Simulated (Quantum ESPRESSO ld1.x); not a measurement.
Problem. All-electron atom: Am37+ in [Kr] 4d10 4f12 (the NIST ground configuration). All-electron calculation, scalar-relativistic Kohn-Sham, LDA (Slater exchange, VWN5 correlation), spin-polarised, spherical densities, point nucleus; open shells are filled with parallel spins first. Program: ld1.x of Quantum ESPRESSO 7.5. Some entries of the table are withheld. Estimate them.

| orbital | occ. | eigenvalue (eV) | <r> (bohr) |
|---|---|---|---|
| 1s down | 1 | -126866 | 0.01299 |
| 1s up | 1 | -126866 | 0.01299 |
| 2s up | 1 | -25049.4 | 0.05453 |
| 2s down | 1 | -25049.2 | 0.05453 |
| 2p up | 3 | -20784.3 | 0.05130 |
| 2p down | 3 | -20784.2 | 0.05130 |
| 3s up | 1 | -7312.83 | 0.1406 |
| 3s down | 1 | -7310.08 | 0.1405 |
| 3p up | 3 | -6137.23 | 0.1455 |
| 3p down | 3 | -6134.31 | 0.1455 |
| 3d up | 5 | -5176.65 | 0.1324 |
| 3d down | 5 | -5174.31 | 0.1324 |
| 4s up | 1 | -2762.85 | 0.2988 |
| 4s down | 1 | -2758.94 | 0.2989 |
| 4p up | 3 | -2369.74 | 0.3209 |
| 4p down | 3 | -2366.10 | 0.3210 |
| 4d up | 5 | (1) | 0.3277 |
| 4d down | 5 | (2) | 0.3279 |
| 4f up | 7 | -1621.92 | 0.3120 |
| 4f down | 5 | -1617.87 | 0.3123 |
| 5s up | 0 | -1398.39 | (3) |
| 5s down | 0 | -1396.58 | (4) |
| 5p up | 0 | -1244.80 | 0.5988 |
| 5p down | 0 | -1243.21 | 0.5993 |

Solution. 
(1) 4d up eigenvalue (eV): -1999.06
(2) 4d down eigenvalue (eV): -1995.49
(3) 5s up <r> (bohr): 0.5564
(4) 5s down <r> (bohr): 0.5569

Timing: the calculation behind this needed 0.98 s on one thread (processor not recorded).
